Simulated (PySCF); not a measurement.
Predicted microwave data (PBE0/pcSseg-1 in PySCF (dipole) on a GFN2-xTB geometry, gas phase) for one isomer of C5H8F3OP:

* Rotational constants: A = 2361, B = 718.4, C = 688.9 MHz
* Dipole components: |μa| = 1.46 D, |μb| = 0.85 D, |μc| = 0.00 D
* Inertial defect: -183.99 u·Å²
* κ: -0.96

Question: Which candidate fits, each taken in the one conformer that was computed?
A. `C[P@]1(=O)C[C@H](C(F)(F)F)C1`
B. `[CH2:1]=[CH:2][P@@:3](=[O:4])([CH2:5][CH3:6])[C:7]([F:8])([F:9])[F:10]` with C1–C2–P3–O4 -1°, C2–P3–C5–C6 -178°
C. `[O:1]=[P@@H:2]1[CH2:3][CH2:4][C@H:5]([C:6]([F:7])([F:8])[F:9])[CH2:10]1` with O1–P2–C3–C4 -113°, P2–C3–C4–C5 -36°, C3–C4–C5–C6 173°, C4–C5–C10–P2 -40°
D. `[CH3:1][P@@:2]1(=[O:3])[CH2:4][CH2:5][C@H:6]1[C:7]([F:8])([F:9])[F:10]` with C1–P2–C4–C5 93°, P2–C4–C5–C6 16°, C4–C5–C6–C7 -138°, C1–P2–C6–C5 -94°
E. `[F:1][C:2]([F:3])([F:4])[P:5]1[CH2:6][CH2:7][O:8][CH2:9][CH2:10]1` with C2–P5–C6–C7 156°, P5–C6–C7–O8 -66°, C6–C7–O8–C9 66°, C7–O8–C9–C10 -66°

Answer: A. It is C[P@]1(=O)C[C@H](C(F)(F)F)C1, a near-prolate asymmetric top, point group Cs. The candidates at the same level (rigid rotor, commonest isotopes):

| SMILES | A (MHz) | B (MHz) | C (MHz) | μa (D) | μb (D) | μc (D) | Δ (u·Å²) | point group | rotor |
| --- | --- | --- | --- | --- | --- | --- | --- | --- | --- |
| O=[P@@H]1CC[C@H](C(F)(F)F)C1 | 2478 | 647.1 | 591.2 | 0.89 | 2.05 | 2.61 | -130.14 | C1 | near-prolate asymmetric top |
| C=C[P@@](=O)(CC)C(F)(F)F | 1263 | 1145 | 813.7 | 1.38 | 1.18 | 3.50 | -220.40 | C1 | asymmetric top |
| FC(F)(F)P1CCOCC1 | 2273 | 755.9 | 681.8 | 1.73 | 0.00 | 0.48 | -149.70 | Cs | near-prolate asymmetric top |
| C[P@]1(=O)C[C@H](C(F)(F)F)C1 | 2361 | 718.4 | 688.9 | 1.46 | 0.85 | 0.00 | -183.99 | Cs | near-prolate asymmetric top |
| C[P@@]1(=O)CC[C@H]1C(F)(F)F | 1799 | 899.1 | 804.0 | 0.19 | 2.74 | 2.51 | -214.51 | C1 | asymmetric top |

`C=C[P@@](=O)(CC)C(F)(F)F` has B 59 % too high; `O=[P@@H]1CC[C@H](C(F)(F)F)C1` has C 14 % too low; `C[P@@]1(=O)CC[C@H]1C(F)(F)F` has B 25 % too high; `FC(F)(F)P1CCOCC1` has B 5 % too high. In the right answer the mirror of this Cs structure is the ab plane, so μc vanishes by symmetry. No structure here is proved a minimum.

Cost: 5 timed runs behind this (PBE0/pcSseg-1 NMR shielding; inputs of 18 atoms) took 40 to 50 s of wall time each (median 42 s), on one thread of Arm Neoverse V1 or Arm Neoverse V2 (where recorded). Some hosts were shared, so the times are rough.
